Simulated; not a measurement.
Exchange energies: the exact (Fock) value of the Kohn-Sham orbitals and density-functional approximations, as 100 (|E| - |E exact|)/|E exact|, negative where the magnitude is too small. Species: Sb [Kr] 4d10 5s2 5p3; Pb4+ [Xe] 4f14 5d10; Hg+ [Xe] 4f14 5d10 6s1; Am+ [Rn] 5f7 7s1. Method: non-relativistic Kohn-Sham, exchange-only B88, spin-polarised, spherical densities, point nucleus; computed with a radial shooting solver on a logarithmic mesh with Libxc functionals. Every spin shell is full or empty, so the densities are truly spherical. Functionals are evaluated on that one density, not self-consistently.

functional	Sb	Pb4+	Hg+	Am+
exact (hartree)	-163.713	-358.147	-344.876	-454.631
LDA	-4.82	-3.79	-3.78	-3.51
B88	+0.02	+0.04	+0.08	+0.06
PBE	-0.43	-0.37	-0.32	-0.33
revPBE	-0.30	-0.28	-0.24	-0.25
RPBE	-0.24	-0.25	-0.21	-0.22
PW91	-0.01	+0.01	+0.06	+0.05
PW86	-0.20	-0.43	-0.37	-0.44
AM05	-4.50	-3.59	-3.58	-3.35
r2SCAN	-0.11	-0.20	-0.16	-0.22
Tao-Mo	-0.81	-0.86	-0.82	-0.82
MVS	+0.07	+0.07	+0.09	+0.04

Cost: 4 timed runs behind this took 0.2 to 0.3 s of wall time each, on one thread (processor not recorded).
